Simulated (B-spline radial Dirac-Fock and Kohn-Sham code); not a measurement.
# Magnetic form factor of the 4f shell of Ac⁴¹⁺

System: actinium as Ac⁴¹⁺, [Kr] 4d10 4f2.

Calculated with a radial finite-basis atomic code, using Dirac-Fock densities. ⟨j_K⟩ is the integral of the 4f radial density with the spherical Bessel function j_K(4πsr), s = sin θ/λ.

Hund's rules give S = 1, L = 5, J = 4 for 4f2, so g = 0.800, and the dipole approximation is F = ⟨j0⟩ + C₂⟨j2⟩ with C₂ = (2 − g)/g = 1.500.

```
s (Å⁻¹)    ⟨j0⟩    ⟨j2⟩    ⟨j4⟩    ⟨j6⟩  F (dipole)
      0  1.0000  0.0000  0.0000  0.0000      1.0000
   0.09  0.9932  0.0027  0.0000  0.0000      0.9973
   0.12  0.9879  0.0048  0.0000  0.0000      0.9952
   0.14  0.9836  0.0065  0.0000  0.0000      0.9934
   0.18  0.9731  0.0107  0.0000  0.0000      0.9891
   0.22  0.9600  0.0159  0.0001  0.0000      0.9838
   0.27  0.9403  0.0236  0.0002  0.0000      0.9757
   0.33  0.9121  0.0345  0.0005  0.0000      0.9639
   0.41  0.8675  0.0515  0.0011  0.0000      0.9447
   0.51  0.8021  0.0756  0.0025  0.0001      0.9156
   0.62  0.7211  0.1043  0.0052  0.0002      0.8776
   0.77  0.6019  0.1434  0.0111  0.0005      0.8170
   0.95  0.4573  0.1846  0.0220  0.0016      0.7342
   1.17  0.2962  0.2189  0.0404  0.0045      0.6246
   1.44  0.1412  0.2320  0.0669  0.0112      0.4892
```

Radial moments of the shell: ⟨r²⟩ = 0.1143, ⟨r⁴⟩ = 0.02071, ⟨r⁶⟩ = 0.005470 in powers of bohr.
